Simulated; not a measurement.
Correlation energies from several functionals, in hartree. Species: K9+ [Ne]; Re2+ [Xe] 4f14 5d5; He [He]. Method: non-relativistic Kohn-Sham, PBE, spin-polarised, spherical densities, point nucleus; computed with a radial shooting solver on a logarithmic mesh with Libxc functionals. Every spin shell is full or empty, so the densities are truly spherical. Functionals are evaluated on that one density, not self-consistently.

functional       K9+     Re2+         He
PW92        -0.98602  -7.5885   -0.11173
PZ          -0.98489  -7.5879   -0.11155
PBE         -0.41205  -4.4350  -0.041064
PBEsol      -0.48838  -4.9693  -0.051601
LYP         -0.45354  -3.9382  -0.043690
P86         -0.50089  -4.9792  -0.042972
PW91        -0.46828  -4.7642  -0.044958
OP (B88)    -0.46533  -3.8546  -0.051122
TPSS        -0.41561  -4.4299  -0.042310
revTPSS     -0.42323  -4.4661  -0.045420
SCAN        -0.39957  -4.4751  -0.037704
r2SCAN      -0.40395  -4.4892  -0.037704
B95         -0.53286  -5.4948  -0.041619
Tao-Mo      -0.37614  -4.3315  -0.028575

Run times: 3 timed runs behind this took 0.12 to 0.41 s of wall time each, on one thread (processor not recorded).
